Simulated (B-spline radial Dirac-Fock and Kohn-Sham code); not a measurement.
## Elastic scattering of 70 keV electrons by the free flerovium atom

The computed values come from a radial atomic solver: relativistic (Dirac) partial waves in the static field of the Dirac-Fock atom with Furness-McCarthy exchange, without polarisation or absorption potentials.

```
θ (°)  dσ/dΩ (a₀²/sr)  Sherman function
    5            5.55             0.001
   10           0.645             0.002
   15           0.176            -0.001
   20          0.0722            -0.010
   25          0.0354            -0.020
   30          0.0191            -0.023
   35          0.0111            -0.011
   40         0.00683             0.020
   45         0.00441             0.073
   50         0.00299             0.142
   55         0.00213             0.215
   60         0.00159             0.275
   65         0.00124             0.301
   70         0.00102             0.282
   75        0.000865             0.214
   80        0.000764             0.104
   85        0.000695            -0.033
   90        0.000649            -0.182
   95        0.000619            -0.327
  100        0.000600            -0.456
  105        0.000590            -0.562
  110        0.000586            -0.641
  115        0.000588            -0.691
  120        0.000593            -0.715
  125        0.000600            -0.716
  130        0.000610            -0.696
  135        0.000620            -0.659
  140        0.000632            -0.609
  145        0.000643            -0.549
  150        0.000653            -0.481
  155        0.000663            -0.408
  160        0.000671            -0.330
  165        0.000678            -0.250
  170        0.000683            -0.168
  175        0.000686            -0.084
```

The total elastic cross section is 1.48 a₀², the first transport cross section 0.0160 a₀² and the second, weighted with (3/2) sin²θ, 0.0303 a₀². The mean deflection is ⟨1 − cos θ⟩ = 0.0108, and 0.26 % of the collisions scatter beyond 90°.

On this grid of angles the cross section has a minimum near 110°.
